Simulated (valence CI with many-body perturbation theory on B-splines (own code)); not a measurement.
**Pr20+: what the settings do**

Computed by configuration interaction combined with many-body perturbation theory (CI+MBPT): three valence electrons over a frozen Dirac-Fock core [Kr], radial functions for each j: 6 s, 6 p, 5 d, 5 f, 1 g, with the one-electron correlation potential Σ1, the two-electron term Σ2, the three-electron term Σ3, Breit, model QED; selected CI, second order for the rest, scaled by the run's own slope (own B-spline code, finite nucleus).

No measured spectrum was set against this ion. As an estimate, terms of the open shell hold to 2 to 4 % of their energy, and close levels can change places. Only levels of the ground parity were solved; by the run's estimate the other parity begins above the list, which can be wrong where configurations are misplaced.

The reference run has the lowest level (4d3/2^3) J=3/2 and an ionisation energy of 591.143 eV. Its largest variational space holds 2609 state functions.

Levels are named by their leading jj configuration (3d3/2^4 stands for four electrons in 3d with j = 3/2), which in mixed levels can hold well under half, so a name can repeat and another be missing. Letters in brackets count levels of one name in rising energy.

Changed runs:
A. size limit of the variational space 10000 → 6000
B. correlating orbitals by l 3 3 3 3 1 → 4 4 3 0 0
C. size limit of the variational space 10000 → 3000; scale of Σ1 1 → 0; second order for the rest on → off
D. box radius (bohr) 7.1109 → 1.31 (bad on purpose)

Excitation energies of the reference run in cm⁻¹, and shifts in cm⁻¹:

| Level | Reference | A | B | C | D |
| --- | --- | --- | --- | --- | --- |
| (4d3/2^2 4d5/2) J=5/2 | 24086 | 0 | -193 | -340 | +1340 |
| (4d3/2^2 4d5/2) J=7/2 | 39194 | 0 | -29 | -435 |  |
| (4d3/2^2 4d5/2) J=3/2 | 42174 | 0 | +435 | -272 |  |
| (4d3/2^2 4d5/2) J=9/2 | 45911 | 0 | +256 | -399 |  |
| (4d3/2^2 4d5/2) J=1/2 | 49409 | 0 | +438 | -331 |  |
| (4d3/2 4d5/2^2) J=7/2 [a] | 71644 | 0 | +325 | -647 |  |
| (4d3/2 4d5/2^2) J=5/2 [a] | 74555 | 0 | +355 | -558 |  |
| (4d3/2 4d5/2^2) J=9/2 | 75352 | 0 | +243 | -715 |  |
| (4d3/2 4d5/2^2) J=3/2 [a] | 86332 | 0 | +442 | -700 |  |
| (4d3/2 4d5/2^2) J=1/2 | 91245 | 0 | +767 | -714 |  |
| (4d3/2 4d5/2^2) J=11/2 | 95943 | 0 | +692 | -755 |  |
| (4d3/2 4d5/2^2) J=5/2 [b] | 103618 | 0 | +727 | -743 |  |
| Ionisation energy (eV) | 591.143 | 0 | -0.070 | -2.416 | -7.437 |

A blank means that the level has no clear partner in that run.

No effect on these energies: A.

Cost: 5 timed runs behind this took 22 to 33 s of wall time each (median 31 s), on one thread of Arm Neoverse V2. The hosts were shared, so the times are rough.
